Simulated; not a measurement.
GaMe2(NH2) (C₂H₈GaN). Charge 0, multiplicity 3. Geometry r2SCAN-D4/def2-SVP, that of the neutral singlet.

```xyz
12

Ga    0.086   -0.077   -0.074
C     0.376    1.866   -0.112
H     1.189    2.149   -0.799
H     0.634    2.237    0.894
H    -0.540    2.394   -0.423
C    -1.320   -1.021    0.922
H    -1.220   -2.115    0.841
H    -2.316   -0.740    0.541
H    -1.297   -0.749    1.990
N     1.229   -1.099   -1.054
H     1.991   -0.733   -1.615
H     1.190   -2.111   -1.112
```

At PBE-D4/def2-TZVP, r2SCAN-D4/def2-TZVP the gap within one spin of the charge 0 triplet nearly closes, so an electron or hole may be smeared out by delocalisation error. At PBE0-D4/def2-TZVP a singlet of charge 0 lies 5.39 eV below the triplet at the same geometry.

Problem. Estimate the α-spin orbital energies around the gap (eV) with PBE-D4/def2-TZVP, r2SCAN-D4/def2-TZVP, PBE0-D4/def2-TZVP.

Solution. 
```tsv
orbital	PBE-D4/def2-TZVP	r2SCAN-D4/def2-TZVP	PBE0-D4/def2-TZVP
HOMO−5	-9.45	-9.58	-10.34
HOMO−4	-9.23	-9.35	-10.32
HOMO−3	-8.05	-9.26	-10.12
HOMO−2	-7.92	-8.29	-9.10
HOMO−1	-6.79	-6.72	-7.11
HOMO	-1.19	-1.41	-1.99
LUMO	-0.81	-0.56	-0.57
LUMO+1	0.44	0.96	1.13
LUMO+2	0.90	1.57	1.29
LUMO+3	1.52	2.07	2.16
LUMO+4	1.62	2.21	2.39
LUMO+5	2.31	3.14	3.52
β HOMO	-6.32	-6.33	-7.04
β LUMO	-6.29	-6.26	-5.72
```

Wall time of the runs with 12 atoms in the input: PBE-D4/def2-TZVP single point, 7.5 s; r2SCAN-D4/def2-TZVP single point, 13 s; PBE0-D4/def2-TZVP single point, 28 s. They ran on 4 threads of Intel Xeon at 2.5 GHz. The times give a sense of scale, and aren't a controlled comparison. The hosts were shared, so the times are rough. The program was a development build.
